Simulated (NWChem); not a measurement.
System: CH4N2OSi; SMILES C1=N[Si@H](N)O1

Here is an NWChem input.

```
start job
memory heap 200 mb stack 900 mb global 1100 mb
geometry units angstroms noautoz
  N     -0.087440     1.845154    -0.511974
  Si    -0.172548     0.402708     0.364771
  N     -1.033126    -0.979840    -0.337566
  C      0.114476    -1.554408    -0.269520
  O      1.133022    -0.784305     0.184256
  H      0.087910     2.743727    -0.081135
  H     -0.065856     1.877721    -1.524008
  H     -0.358353     0.731778     1.796332
  H      0.356773    -2.598186    -0.528572
end
basis spherical
  * library cc-pvtz
end
dft
  xc xtpss03 ctpss03
  iterations 150
  semidirect filesize 400000000
  mulliken
end
task dft energy
```

Parts of the log:

```
             Northwest Computational Chemistry Package (NWChem) 7.3.0
             --------------------------------------------------------

 C1  symmetry detected

                             Geometry "geometry" -> ""
                             -------------------------

 Output coordinates in angstroms (scale by  1.889725989 to convert to a.u.)

  No.       Tag          Charge          X              Y              Z
 ---- ---------------- ---------- -------------- -------------- --------------
    1 N                    7.0000    -0.02578922     1.88171232    -0.44213228
    2 Si                  14.0000    -0.01550177     0.42984995     0.42306449
    3 N                    7.0000    -1.15091014    -0.85242925    -0.03728168
    4 C                    6.0000    -0.08217291    -1.52760153    -0.26899731
    5 O                    8.0000     1.08509579    -0.86256875    -0.09117038
    6 H                    1.0000     0.33614306     2.74966958    -0.06869082
    7 H                    1.0000    -0.26165084     1.93884559    -1.42541474
    8 H                    1.0000     0.20326127     0.73627689     1.85499421
    9 H                    1.0000    -0.01156205    -2.58151372    -0.58454682

 Effective nuclear repulsion energy (a.u.)     229.9036456982

                                 NWChem DFT Module
                                 -----------------

 Summary of "ao basis" -> "ao basis" (spherical)
 ------------------------------------------------------------------------------
       Tag                 Description            Shells   Functions and Types
 ---------------- ------------------------------  ------  ---------------------
 N                          cc-pvtz                 10       30   4s3p2d1f
 Si                         cc-pvtz                 12       34   5s4p2d1f
 C                          cc-pvtz                 10       30   4s3p2d1f
 O                          cc-pvtz                 10       30   4s3p2d1f
 H                          cc-pvtz                  6       14   3s2p1d

            General Information
            -------------------
          SCF calculation type: DFT
          Wavefunction type:  closed shell.
          No. of atoms     :     9
          No. of electrons :    46
           Alpha electrons :    23
            Beta electrons :    23
          Charge           :     0
          Spin multiplicity:     1
          Use of symmetry is: off; symmetry adaption is: off
          Maximum number of iterations: 150
          AO basis - number of functions:   210
                     number of shells:    76
          Convergence on energy requested:  1.00D-06
          Convergence on density requested:  1.00D-05
          Convergence on gradient requested:  5.00D-04

              XC Information
              --------------
                  TPSS metaGGA Exchange Functional  1.000
             TPSS03 metaGGA Correlation Functional  1.000

             Grid Information
             ----------------
          Grid used for XC integration:  medium
          Radial quadrature: Mura-Knowles
          Angular quadrature: Lebedev.
          Tag              B.-S. Rad. Rad. Pts. Rad. Cut. Ang. Pts.
          ---              ---------- --------- --------- ---------
          N                   0.65       49          12.0       434
          Si                  1.10       88          10.0       590
          C                   0.70       49          12.0       434
          O                   0.60       49          10.0       434
          H                   0.35       45          13.0       434
          Grid pruning is: on
          Number of quadrature shells:   464
          Spatial weights used:  Erf1

      Superposition of Atomic Density Guess
      -------------------------------------

 Sum of atomic energies:        -511.91056582

      Non-variational initial energy
      ------------------------------

 Total energy =    -514.414366
 1-e energy   =   -1160.496486
 2-e energy   =     416.178475
 HOMO         =      -0.363262
 LUMO         =       0.009531

------------------------------------------------------------
EAF file 0: "./job.aoints.0" size=911736832 bytes
------------------------------------------------------------
               write      read    awrite     aread      wait
               -----      ----    ------     -----      ----
     calls:     1739         0         0         0         0
   data(b): 9.12e+08  0.00e+00  0.00e+00  0.00e+00
   time(s): 0.00e+00  0.00e+00  0.00e+00  0.00e+00  0.00e+00
rate(mb/s): 0.00e+00  0.00e+00
------------------------------------------------------------

     ---------------------------------------------
      Total Density - Mulliken Population Analysis
     ---------------------------------------------

    Atom       Charge   Shell Charges
 -----------   ------   -------------------------------------------------------
    1 N    7     7.71   1.95  0.94  0.21  0.39  1.09  2.03  1.07  0.00  0.01  0.00
    2 Si  14    13.13   2.00  1.93  0.79  0.14  0.26  5.49  1.13  0.56  0.33  0.18  0.21  0.09
    3 N    7     7.79   1.95  1.02  0.23  0.46  1.05  1.98  1.06  0.01  0.03  0.00
    4 C    6     5.47   1.95  0.83  0.18  0.31  0.61  1.12  0.30  0.04  0.10  0.02
    5 O    8     8.62   1.95  1.05  0.25  0.53  1.33  2.32  1.17  0.00  0.02  0.00
    6 H    1     0.71   0.22  0.35  0.08  0.01  0.04  0.01
    7 H    1     0.72   0.22  0.35  0.09  0.01  0.04  0.01
    8 H    1     1.02   0.23  0.51  0.28  0.00  0.01  0.00
    9 H    1     0.84   0.24  0.44  0.15  0.01  0.00  0.00

[...]
```

Level: TPSS/cc-pVTZ. Geometry: optimised at PBE0/def2-SVP.
